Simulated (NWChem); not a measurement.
Molecule: C₂H₃ClO₂Si; SMILES Cl[SiH]1OC=CO1

```xyz
9

Cl    -0.4350     1.9899     0.0000
Si     0.6615     0.2442     0.0000
O      0.2243    -0.7804     1.2543
C     -0.4200    -1.8701     0.6681
C     -0.4200    -1.8701    -0.6681
O      0.2243    -0.7804    -1.2543
H      2.0822     0.6172     0.0000
H     -0.8502    -2.5912     1.3479
H     -0.8502    -2.5912    -1.3479
```
Atoms are numbered in this order, from 1.

Level: B3LYP/6-31G* (spherical d) (NWChem), optimised geometry, unscaled harmonic frequencies. 

List the harmonic frequencies with IR intensities, and the thermochemistry.


```tsv
frequency (cm⁻¹)	IR intensity (km/mol)
111	1.5
181	0.9
308	16.1
503	58.3
539	0.0
574	88.6
713	0.5
749	48.6
764	15.4
828	0.6
828	46.5
880	290.6
884	81.9
1069	72.4
1073	131.2
1224	116.6
1352	6.6
1684	48.8
2353	103.4
3279	1.1
3301	5.7
```

```
Item                                                                               Result
-----------------------------------------------------------------------  ----------------
zero-point energy                                                           33.1 kcal/mol
thermal correction to the enthalpy at 298.15 K (with zero-point energy)     37.4 kcal/mol
heat capacity Cv                                                         20.4 cal/(mol K)
entropy at 298.15 K and 1 atm (symmetry number 1)                        78.1 cal/(mol K)
dipole moment                                                                      1.70 D
```

Rigid rotor and harmonic oscillator.
